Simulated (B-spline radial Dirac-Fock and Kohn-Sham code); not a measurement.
**Scattering functions of No⁺**

System: the No⁺ ion, configuration [Rn] 5f13 7s2 (not the ground configuration).

Method: Dirac-Fock orbitals of the configuration average with a finite nucleus. Computed with a radial finite-basis atomic code. f₀ is the Fourier transform of the spherical electron density, S the Waller-Hartree incoherent function, and s = sin θ/λ.

| s (Å⁻¹) | f₀ | S |
| --- | --- | --- |
| 0 | 101.000 | 0.000 |
| 0.05 | 99.716 | 1.619 |
| 0.1 | 96.422 | 4.945 |
| 0.15 | 92.124 | 8.371 |
| 0.2 | 87.452 | 11.609 |
| 0.25 | 82.674 | 14.571 |
| 0.3 | 77.954 | 17.290 |
| 0.35 | 73.434 | 19.878 |
| 0.4 | 69.218 | 22.377 |
| 0.45 | 65.357 | 24.773 |
| 0.5 | 61.856 | 27.049 |
| 0.6 | 55.834 | 31.288 |
| 0.7 | 50.880 | 35.208 |
| 0.8 | 46.732 | 38.842 |
| 0.9 | 43.198 | 42.190 |
| 1 | 40.137 | 45.293 |
| 1.1 | 37.441 | 48.190 |
| 1.2 | 35.023 | 50.891 |
| 1.4 | 30.779 | 55.632 |
| 1.6 | 27.095 | 59.473 |
| 1.8 | 23.877 | 62.613 |
| 2 | 21.134 | 65.318 |
| 2.5 | 16.348 | 71.122 |
| 3 | 13.744 | 76.049 |
| 3.5 | 12.052 | 80.068 |
| 4 | 10.562 | 83.183 |
| 5 | 7.893 | 87.509 |
| 6 | 6.107 | 90.451 |

f₀ starts at the number of electrons, 101, and has fallen to half at s ≈ 0.71 Å⁻¹. The sum of ⟨r²⟩ over the electrons is 72.85 bohr².
